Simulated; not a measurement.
Computed order of ionisation of rutherfordium. At each step one electron was removed from each of the four highest sub-shells of the ion before, moves of one valence electron (up to charge 6) and the configuration listed by NIST were tried, and the lowest configuration was kept. Code: a radial shooting solver on a logarithmic mesh with Libxc functionals. Model: Dirac Kohn-Sham, relativistic LDA (MacDonald-Vosko exchange, VWN5 correlation), spin-unpolarised, spherical densities, finite nucleus; Fermi nuclear charge, rms radius of each element as measured or else 0.836 A^(1/3) + 0.57 fm. Sub-shells are occupied by j as written (lower j first in brackets).

species	lowest configuration found	NIST configuration	margin to the next tried (eV)	IE (eV)	NIST IE (eV)	kind
Rf28+	[Xe] 4f14 5d(3/2: 4, 5/2: 4)	same	23.831	862.94	860	theory
Rf29+	[Xe] 4f14 5d(3/2: 4, 5/2: 3)	same	24.284	899.43	899	theory
Rf30+	[Xe] 4f14 5d(3/2: 4, 5/2: 2)	same	24.741	936.27	936	theory
Rf31+	[Xe] 4f14 5d(3/2: 4, 5/2: 1)	same	25.204	973.47	972	theory
Rf32+	[Xe] 4f14 5d(3/2: 4, 5/2: 0)	same	25.671	1037.1	1036	theory
Rf33+	[Xe] 4f14 5d(3/2: 3, 5/2: 0)	same	137.69	1076.0	1073	theory
Rf34+	[Xe] 4f14 5d(3/2: 2, 5/2: 0)	same	138.23	1115.2	1114	theory
Rf35+	[Xe] 4f14 5d(3/2: 1, 5/2: 0)	same	138.75	1154.7	1151	theory
Rf36+	[Xe] 4f14	-	139.26	1334.3	-	
Rf37+	[Kr] 4d10 4f14 5s2 5p(1/2: 2, 3/2: 3)	-	158.28	1375.3	-	
Rf38+	[Kr] 4d10 4f14 5s2 5p(1/2: 2, 3/2: 2)	-	160.40	1416.6	-	
Rf39+	[Kr] 4d10 4f14 5s2 5p(1/2: 2, 3/2: 1)	-	162.56	1457.9	-	

Reference values: NIST Atomic Spectra Database (exp. = measured, semi-emp. = semi-empirical, theory = theoretical value adopted there). Spin polarisation and multiplet splitting are left out, so open shells lie too high by an amount that depends on their filling.

Beside tabulated values, note that spin-unpolarised runs miss the spin-polarisation part of the exchange energy of open shells.

Cost: 13 timed runs behind this needed 0.27 to 0.32 s of wall time each (median 0.3 s), on one thread (processor not recorded).
